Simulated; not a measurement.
Gas-phase electronic energies from the program, PBE0-D4/def2-TZVP geometries. CCSD(T)/CBS adds triple-zeta CCSD(T) − MP2 to the extrapolated MP2 energy (def2 sets, frozen cores). This one scheme is used for every species. For Ge outer-core shells are correlated without core-valence functions, which leaves a few kJ/mol of doubt a bond. Scalar relativity is left out up to krypton. Each species was taken in one conformer, which may not be the lowest.

`[F][GeH]([F])[Cl]` + `CN[SiH2]F` → `C[NH][GeH]([F])[Cl]` + `F[SiH2]F`  (redistribution)

```json
{"species": "`[F][GeH]([F])[Cl]`", "CCSD(T)/CBS(def2) energy (Eh)": "-2736.19042"}
{"species": "`CN[SiH2]F`", "CCSD(T)/CBS(def2) energy (Eh)": "-485.32263"}
{"species": "`C[NH][GeH]([F])[Cl]`", "CCSD(T)/CBS(def2) energy (Eh)": "-2731.53480"}
{"species": "`F[SiH2]F`", "CCSD(T)/CBS(def2) energy (Eh)": "-489.99391"}
```

(1) Work out ΔE.

Largest T1 diagnostic among the species: 0.012.

## Answers

(1) ΔE = (-2731.53480) + (-489.99391) − (-2736.19042) − (-485.32263) = -0.01566 Eh = -9.8 kcal/mol.

At CCSD(T), def2-SVP lies +3.8 kcal/mol from the extrapolated value and def2-TZVPP +0.6 kcal/mol. Leaving LDA and LC-ωPBE aside and taking each functional with its dispersion term where it has one, the values, not all of them listed here, spread over 1.8 kcal/mol, from BHLYP-D4 to revPBE-D4.

Wall times of runs on species here (5 to 10 atoms): LC-wPBE/def2-TZVPP single point, 0.55 s on 4 threads; PBE0-D4/def2-TZVP vibrational analysis (4 runs), 4.1 s to 3.2 min each on 2 to 4 threads, plus one NVIDIA H100 GPU for one of the runs. They ran on AMD EPYC 7R13 or Arm Neoverse V2 (where recorded). Some hosts and some GPUs were shared with other jobs. The program was a development build.
